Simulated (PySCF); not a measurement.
Geometry:
| atom | x (Å) | y (Å) | z (Å) |
| --- | --- | --- | --- |
| Ni1 | -0.031 | -0.012 | -0.023 |
| C2 | -0.095 | 0.014 | 1.764 |
| S3 | -0.084 | 0.034 | 3.306 |
| C4 | 1.669 | -0.040 | -0.573 |
| S5 | 3.152 | -0.052 | -0.994 |
| C6 | -0.846 | 1.473 | -0.697 |
| O7 | -1.322 | 2.422 | -1.106 |
| C8 | -0.900 | -1.485 | -0.658 |
| O9 | -1.410 | -2.424 | -1.046 |

Theoretical values (PySCF): σ from GIAO-B3LYP/pcSseg-1 (pcSseg-2 on Ni), PBE0-D3(BJ)/def2-SVP structure. No relativistic terms, isolated molecule, fast rotation and ring inversion assumed for equivalent nuclei, one computed conformer.

Scale: TMS for ¹³C; ⁶¹Ni against Ni(CO)4; CS2 for ³³S; H2O for ¹⁷O (reference shieldings calculated alike).

```json
{"atoms": "C6/C8", "nucleus": "¹³C", "count": "2", "δ (ppm)": "206.4"}
{"atoms": "C2/C4", "nucleus": "¹³C", "count": "2", "δ (ppm)": "?"}
{"atoms": "S3/S5", "nucleus": "³³S", "count": "2", "δ (ppm)": "413"}
{"atoms": "Ni1", "nucleus": "⁶¹Ni", "count": "1", "δ (ppm)": "521"}
{"atoms": "O7/O9", "nucleus": "¹⁷O", "count": "2", "δ (ppm)": "?"}
```

Complete the table.

## Answers


- C2/C4: 355.4 ppm, carbon bonded to Ni, S
- O7/O9: 417.9 ppm, oxygen bonded to C

Shifts are as computed, not scaled to solution data. Of 1309 compounds with measured shifts, 239 miss one by over three times the rms of a fit or turn the order of signals round; such compounds aren't used in these exercises. Unscaled 17O shifts of doubly bonded oxygen tend to come out too high, by tens of ppm or more. Experimental scales use liquid or dissolved standards, which lie at an offset from isolated H2O (liquid H2O: subtract about 36 ppm).

Time and hardware: the B3LYP/pcSseg-1 Ni:pcSseg-2 NMR shielding run behind this (9 atoms in its input) took 1.8 min of wall time on one thread of Arm Neoverse N1, with a peak memory of 1.2 GiB. The host was shared, so the time is rough.
